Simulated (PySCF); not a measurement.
B(H)2(OH)(MeCN) (C2H6BNO), SMILES BO.CC#N (of its parts, which are bonded in the computed structure), neutral, multiplicity 1.

Coordinates come from a B3LYP-D3(BJ)/def2-SVP optimisation. The structure was generated by enumeration; whether it is a known compound was not checked.

Two levels are set side by side: TDDFT-PBE/def2-SVPD (PySCF) and TDDFT-CAM-B3LYP/def2-SVPD (PySCF). Vertical, same geometry. The lowest singlet is HOMO→LUMO 99 % with PBE and HOMO→LUMO+1 89 % with the other functional; states are paired by order. Differences are taken from unrounded values.

```tsv
quantity	TDDFT-PBE
lowest singlet excitation (eV)	4.33
lowest triplet excitation (TDA) (eV)	4.23
first bright state (f over 0.05) (eV)	4.78
its oscillator strength	0.09
```

Q: These are the TDDFT-PBE values. What does TDDFT-CAM-B3LYP give? (The exact figures need the calculation; the answer reports its results.)

A: 
| quantity | TDDFT-CAM-B3LYP | TDDFT-PBE minus TDDFT-CAM-B3LYP |
|---|---|---|
| lowest singlet excitation (eV) | 6.00 | -1.67 |
| lowest triplet excitation (TDA) (eV) | 5.69 | -1.46 |
| first bright state (f over 0.05) (eV) | 6.46 | -1.69 |
| its oscillator strength | 0.11 | -0.02 |

A lower first singlet is the usual sign of a functional without exact exchange. Differences between two approximate levels are no errors against the true value.

Rough cost on one machine, each run with all the roots and properties that it gave: TDDFT-CAM-B3LYP against TDDFT-PBE about 7 times.
